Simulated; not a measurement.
Reactions of ClH₄PSi, SMILES `P[SiH2]Cl`.

Calculated with an electronic-structure code (gas phase, PBE0-D4/def2-TZVP geometries, no zero-point term in ΔE). CCSD(T)/CBS is the MP2 limit (def2-TZVPP, def2-QZVPP) plus CCSD(T) − MP2 in def2-TZVPP, frozen cores. This one scheme is used for every species, atoms too. Functionals use def2-TZVPP. Open shells (•) are unrestricted, without spin–orbit coupling. Spin–orbit coupling would lower the free atoms: a little for Cl, Si. Elements past krypton have def2 core potentials. Bonds to Te are less sure, by a few kJ/mol each and by 10 to 20 or more in all where they break to atoms, as the def2 sets lack core-valence functions. Each species was taken in one conformer, which may not be the lowest.

| reaction | CCSD(T)/CBS(def2) (kJ/mol) |
| --- | --- |
| `P[SiH2]Cl` + `C[SiH2]N` → `C[SiH2]N[SiH2]Cl` + PH₃ | ? |
| `P[SiH2]Cl` + `CCO` → `CCO[SiH2]P` + HCl | 3 |
| `P[SiH2]Cl` + PH₃ → `PP` + `[SiH3]Cl` | 21 |
| `P[SiH2]Cl` + `O[SiH2]S` → `O[SiH2]S[SiH2]Cl` + PH₃ | ? |
| `P[SiH2]Cl` + `N=C(O)O` → `OC(O)=NP` + `[SiH3]Cl` | 36 |
| `P[SiH2]Cl` + `NCS` → `NCSP` + `[SiH3]Cl` | -5 |
| `P[SiH2]Cl` + H₂Te → `P[TeH]` + `[SiH3]Cl` | -12 |
| `P[SiH2]Cl` + `C=CNC` → `C=CN(C)[SiH2]Cl` + PH₃ | -55 |
| `P[SiH2]Cl` + H–F → `F[SiH2]P` + HCl | ? |
| `P[SiH2]Cl` → Cl• + 4 H• + P• + Si• | 1980 |

Problem. Fill in the missing values. (An estimate is asked.)

Solution. The calculation gave: `P[SiH2]Cl` + `C[SiH2]N` → `C[SiH2]N[SiH2]Cl` + PH₃: -57.2 kJ/mol; `P[SiH2]Cl` + `O[SiH2]S` → `O[SiH2]S[SiH2]Cl` + PH₃: -49.0 kJ/mol; `P[SiH2]Cl` + H–F → `F[SiH2]P` + HCl: -30.8 kJ/mol.

Largest T1 diagnostic: 0.014, for `OC(O)=NP`.

Wall-clock times of runs on species here (2 to 14 atoms): PBE0-D4/def2-TZVPP single point (21 runs), 0.15 to 9 s each on 2 to 4 threads; PBE0-D4/def2-TZVP vibrational analysis (19 runs), 1.2 s to 4.1 min each on 2 to 4 threads, plus one NVIDIA H100 GPU for one of the runs. They ran on various AMD EPYC, Arm Neoverse and Intel Xeon processors (where recorded). Some hosts and some GPUs were shared with other jobs. The program was a development build.
